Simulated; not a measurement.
H3Si, charge +1, singlet, at a GFN2-xTB geometry (a state made from the parent by changing its charge). Base run: HF/pcseg-1.

The program was given this input:
Input:
```yaml
crystal:
  periodic: [false, false, false]
  atoms:
    - {symbol: Si, position_ang: [-0.00000000, 0.00000000, 0.00000000]}
    - {symbol: H, position_ang: [-0.62465416, 1.32501273, -0.00175115]}
    - {symbol: H, position_ang: [1.45896702, -0.12200863, -0.04882359]}
    - {symbol: H, position_ang: [-0.83431286, -1.20300410, 0.05057475]}
basis:
  gaussian:
    orbitals: pcseg-1.json
hamiltonian:
  xc: hf
total_charge: 1
```
The basis file holds pcseg-1 in the JSON format of the Basis Set Exchange.

Variants of this job, named by their change:

| change | basis functions | E (Eh) |
|---|---|---|
| base | 33 | -290.32503 |
| basis = STO-3G | 12 | -287.08573 |
| basis = 3-21G | 19 | -288.79835 |
| basis = 6-31G* | 25 | -290.32876 |
| basis = 6-31+G* | 29 | -290.32917 |
| basis = def2-SVP | 33 | -290.25464 |
| basis = 6-31G** | 34 | -290.33388 |
| basis = cc-pV(D+d)Z | 38 | -290.35197 |
| basis = 6-311++G** | 52 | -290.35507 |
| basis = aug-cc-pVDZ | 54 | -290.34797 |
| basis = aug-pcseg-1 | 54 | -290.32569 |
| basis = def2-TZVPD | 70 | -290.35879 |
| basis = def2-TZVPP | 84 | -290.35897 |

Totals compare only among sets that treat the same electrons; sets with core potentials leave the core out.
